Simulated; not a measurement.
Results of a calculation; reference values are marked as such.
Species: Es. Configuration: [Rn] 5f11 6d1 7p1 (not the ground configuration). Code: a radial shooting solver on a logarithmic mesh with Libxc functionals. Model: Dirac Kohn-Sham, PBE, spin-unpolarised, spherical densities, finite nucleus; open shells are shared between the two j in proportion to 2j + 1; Fermi nuclear charge, rms radius 5.85 fm (estimated from 0.836 A^(1/3) + 0.57 fm).

Radial electron density D(r) = 4 pi r^2 rho(r):

r (bohr),D(r) (e/bohr)
0.0009955,34.32
0.001178,41.89
0.001393,50.76
0.001648,61.00
0.001965,73.18
0.002325,86.06
0.00275,99.88
0.003253,114.1
0.003848,128.1
0.004552,140.9
0.005385,151.3
0.00637,158.2
0.007535,160.8
0.008913,158.9
0.01054,153.3
0.01247,146.0
0.01475,140.4
0.01745,140.0
0.02065,147.4
0.02442,162.1
0.02912,180.5
0.03445,193.1
0.04075,193.7
0.04821,181.6
0.05703,165.5
0.06746,158.9
0.0798,169.1
0.0944,187.0
0.1117,191.7
0.1321,171.4
0.1563,139.7
0.1848,124.3
0.2187,133.6
0.2587,143.8
0.306,128.8
0.362,93.01
0.4316,61.56
0.5106,50.99
0.604,49.48
0.7145,44.37
0.8452,34.70
0.9998,25.48
1.183,18.81
1.399,13.68
1.655,9.183
1.958,5.451
2.316,2.859
2.74,1.395
3.241,0.7220
3.834,0.4624
4.535,0.3640
5.364,0.2980
6.397,0.2171
7.567,0.1347
8.951,0.06855
10.59,0.02820
12.53,0.009041
14.82,0.002145
17.53,0.0003613

D(r) has 4 maxima, at r = 0.00760, 0.0376, 0.106, 0.259 bohr, and minima at 0.0162, 0.0664, 0.186 bohr, inside which lie 2.12, 10.80, 30.26 electrons.

Timing: the calculation behind this took 0.17 s (wall time) on one thread (processor not recorded).
